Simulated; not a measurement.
Results of a calculation; reference values are marked as such.
Neutral meitnerium, configuration [Rn] 5f14 6d7 7s2 (a chosen configuration; the ground configuration is not known).

Level of theory: scalar-relativistic Kohn-Sham, r2SCAN, spin-polarised, spherical densities, finite nucleus; open shells are filled with parallel spins first (spin-orbit coupling, left out, can overturn this in heavy ions); meta-GGA in the generalised Kohn-Sham scheme; Fermi nuclear charge, rms radius 6.02 fm (estimated from 0.836 A^(1/3) + 0.57 fm) (a radial shooting solver on a logarithmic mesh with Libxc functionals).

Energy parts (eV):
part                       energy
total                 -1186278.51
kinetic                1534498.86
electron-nucleus      -3129744.25
Hartree                 426582.65
exchange-correlation    -17615.77

Orbitals (lengths in bohr, moments of r in powers of bohr):
| orbital | occ. | eigenvalue (eV) | <r^2> |
|---|---|---|---|
| 1s down | 1 | -178650.0 | 0.0001548 |
| 1s up | 1 | -178650.0 | 0.0001548 |
| 2s up | 1 | -35923.42 | 0.002258 |
| 2s down | 1 | -35923.29 | 0.002258 |
| 2p up | 3 | -27510.26 | 0.002286 |
| 2p down | 3 | -27510.14 | 0.002286 |
| 3s up | 1 | -9568.126 | 0.01463 |
| 3s down | 1 | -9568.108 | 0.01463 |
| 3p up | 3 | -7308.790 | 0.01720 |
| 3p down | 3 | -7308.768 | 0.01720 |
| 3d up | 5 | -5851.301 | 0.01465 |
| 3d down | 5 | -5851.227 | 0.01465 |
| 4s up | 1 | -2694.471 | 0.06549 |
| 4s down | 1 | -2694.389 | 0.06549 |
| 4p up | 3 | -1961.081 | 0.08152 |
| 4p down | 3 | -1961.027 | 0.08152 |
| 4d up | 5 | -1403.533 | 0.08803 |
| 4d down | 5 | -1403.455 | 0.08802 |
| 4f up | 7 | -874.7264 | 0.08043 |
| 4f down | 7 | -874.6418 | 0.08043 |
| 5s up | 1 | -675.7496 | 0.2577 |
| 5s down | 1 | -675.4863 | 0.2577 |
| 5p up | 3 | -435.7488 | 0.3412 |
| 5p down | 3 | -435.5381 | 0.3413 |
| 5d up | 5 | -235.3645 | 0.4430 |
| 5d down | 5 | -235.1937 | 0.4428 |
| 6s up | 1 | -114.0258 | 1.128 |
| 6s down | 1 | -113.2580 | 1.115 |
| 6p up | 3 | -52.6188 | 1.805 |
| 5f up | 7 | -50.9333 | 0.7076 |
| 6p down | 3 | -50.8710 | 1.772 |
| 5f down | 7 | -50.5803 | 0.7003 |
| 7s up | 1 | -9.0461 | 7.791 |
| 7s down | 1 | -7.5037 | 8.698 |
| 6d up | 5 | -6.9892 | 4.462 |
| 6d down | 2 | -4.8363 | 4.920 |

The highest occupied level is 6d down at -4.836 eV. Summed over all electrons, <r^2> = 81.38 bohr^2, which gives a Langevin (diamagnetic) susceptibility term of -64.5 x 10^-6 cm^3/mol. The density falls to 0.001 e/bohr^3 at r = 4.52 bohr. The electron density at the nucleus is 3.074e+07 e/bohr^3 (large components only). The spin density at the nucleus is 61.8 e/bohr^3 (1s 0.6, 2s -10.6, 3s 5.8, 4s 12.1, 5s -0.4, 6s -146.2, 7s 200.6). Spin moment in Bohr magnetons: 3.

The calculation behind this needed 0.31 s of wall time on one thread (processor not recorded).
